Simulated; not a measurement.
Species: La+. Configuration: [Xe] 5d2 (the NIST ground configuration). Method: Dirac Kohn-Sham, LDA (Slater exchange, VWN5 correlation), spin-unpolarised, spherical densities, point nucleus; open shells fill j = l - 1/2 first; computed with a radial shooting solver on a logarithmic mesh with Libxc functionals.

Normalised radial functions P(r) = r R(r) (large component), r in bohr:

| r | 4d3/2 | 4f5/2 | 4f7/2 |
|---|---|---|---|
| 0.001182 | 0.0000 | 0.0000 | 0.0000 |
| 0.001589 | 0.0000 | 0.0000 | 0.0000 |
| 0.002137 | 0.0001 | 0.0000 | 0.0000 |
| 0.002872 | 0.0001 | 0.0000 | 0.0000 |
| 0.003862 | 0.0003 | 0.0000 | 0.0000 |
| 0.005192 | 0.0006 | 0.0000 | 0.0000 |
| 0.006981 | 0.0013 | 0.0000 | 0.0000 |
| 0.009386 | 0.0027 | 0.0000 | 0.0000 |
| 0.01262 | 0.0059 | 0.0000 | 0.0000 |
| 0.01697 | 0.0126 | 0.0001 | 0.0001 |
| 0.02281 | 0.0265 | 0.0003 | 0.0002 |
| 0.03067 | 0.0542 | 0.0008 | 0.0007 |
| 0.04123 | 0.1060 | 0.0022 | 0.0021 |
| 0.05543 | 0.1959 | 0.0059 | 0.0056 |
| 0.07453 | 0.3343 | 0.0152 | 0.0146 |
| 0.1002 | 0.5123 | 0.0368 | 0.0356 |
| 0.1347 | 0.6745 | 0.0824 | 0.0801 |
| 0.1811 | 0.7035 | 0.1684 | 0.1647 |
| 0.2435 | 0.4597 | 0.3099 | 0.3043 |
| 0.3274 | -0.0978 | 0.5052 | 0.4979 |
| 0.4402 | -0.7826 | 0.7178 | 0.7096 |
| 0.5918 | -1.2270 | 0.8760 | 0.8687 |
| 0.7957 | -1.1856 | 0.9136 | 0.9090 |
| 1.07 | -0.7825 | 0.8200 | 0.8191 |
| 1.438 | -0.3520 | 0.6391 | 0.6415 |
| 1.934 | -0.1024 | 0.4340 | 0.4384 |
| 2.6 | -0.0175 | 0.2570 | 0.2619 |
| 3.495 | -0.0015 | 0.1312 | 0.1354 |
| 4.699 | -0.0001 | 0.0553 | 0.0581 |
| 6.318 | 0.0000 | 0.0176 | 0.0189 |
| 8.495 | 0.0000 | 0.0037 | 0.0041 |

4d3/2: eigenvalue -109.19 eV, 1 radial node at r = 0.313 bohr, <r> = 0.763 bohr, 90 % of the charge inside 1.15 bohr. 4f5/2 (empty): eigenvalue -8.518 eV, 0 radial nodes, <r> = 1.18 bohr, 90 % of the charge inside 2.06 bohr. 4f7/2 (empty): eigenvalue -8.243 eV, 0 radial nodes, <r> = 1.19 bohr, 90 % of the charge inside 2.09 bohr.

The calculation behind this needed 0.16 s on one thread (processor not recorded).
